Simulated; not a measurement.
Frontier orbitals of `C[O][Mo]([F])(=[S])([O]C)[O]C`.

```xyz
18

C    -1.193   -2.231    1.191
O    -0.049   -1.541    0.779
Mo    0.247   -0.199   -0.455
F     0.606    1.649   -0.775
S    -0.181   -1.025   -2.338
O     2.079   -0.274   -0.254
C     3.176    0.580   -0.160
O    -1.415    0.491    0.056
C    -2.149    1.621   -0.309
H    -0.993   -2.715    2.149
H    -2.025   -1.526    1.300
H    -1.461   -2.986    0.444
H     3.932    0.272   -0.888
H     2.862    1.607   -0.370
H     3.603    0.526    0.845
H    -2.847    1.868    0.495
H    -2.711    1.413   -1.227
H    -1.481    2.469   -0.485
```

The species carries charge 0 and has multiplicity 1. Correlated methods include outer-core shells of Mo, which these sets cover unevenly. Mo takes the def2 core potential. The structure was optimised at the PBE0-D4/def2-TZVP level. It is one conformer, not always the lowest. Basis def2-TZVPP.

Orbital energies of one run (eV). Highest occupied ones, from the top: -6.08, -6.41, -6.91, -7.05, -7.36, -7.53, -7.90, -8.28, -8.47, -8.91, -9.37, -10.20, -10.66, -11.04. Empty: -3.47, -2.78, -2.52, -1.50, -0.11, 0.18.

Question: Which functional gave them?
A. revPBE
B. BHLYP
C. ωB97X-V
D. LC-ωPBE

Answer: A. HOMO energies: revPBE -6.08, ωB97X-V -9.69, LC-ωPBE -9.99, BHLYP -8.60 eV.

LC-ωPBE has ω = 0.4 bohr⁻¹.

Wall-clock times of runs on this molecule (18 atoms): LC-wPBE/def2-TZVPP single point, 2.4 s; PBE0-D4/def2-TZVPP single point, 2.4 s; wB97X-V/def2-TZVPP single point, 3.1 s; PBE0-D4/def2-TZVP relaxation, 28 s. They ran on one NVIDIA H100 GPU, with 4 threads of AMD EPYC 7R13. The hosts and some GPUs were shared, and the program was a development build.
